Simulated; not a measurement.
Ds I, 110 electrons, occupied as [Hg] 5f14 6p5.75 6d9 7s1.25 (fractional occupations, a model configuration). Calculated with a radial shooting solver on a logarithmic mesh with Libxc functionals: Dirac Kohn-Sham, BLYP, spin-unpolarised, spherical densities, finite nucleus; open shells fill j = l - 1/2 first; Fermi nuclear charge, rms radius 6.05 fm (estimated from 0.836 A^(1/3) + 0.57 fm).

Normalised radial functions P(r) = r R(r) (large component), r in bohr:

r,5f5/2
0.00218,0.0000
0.002979,0.0000
0.004102,0.0000
0.005604,0.0001
0.007656,0.0003
0.01046,0.0007
0.01429,0.0021
0.01952,0.0059
0.02667,0.0159
0.03644,0.0408
0.04978,0.0975
0.068,0.2108
0.0929,0.3971
0.1269,0.6193
0.1748,0.7314
0.2388,0.5025
0.3262,-0.1400
0.4457,-0.9040
0.6088,-1.2856
0.8318,-1.1022
1.136,-0.6450
1.552,-0.2631
2.121,-0.0730
2.897,-0.0129
3.958,-0.0013
5.407,-0.0001
7.387,0.0000

5f5/2: eigenvalue -58.406 eV, 1 radial node at r = 0.308 bohr, <r> = 0.745 bohr, 90 % of the charge inside 1.13 bohr.

Timing: the run behind this needed 0.28 s on one thread of Arm Neoverse N1. The host was shared with other jobs, which can slow a run.
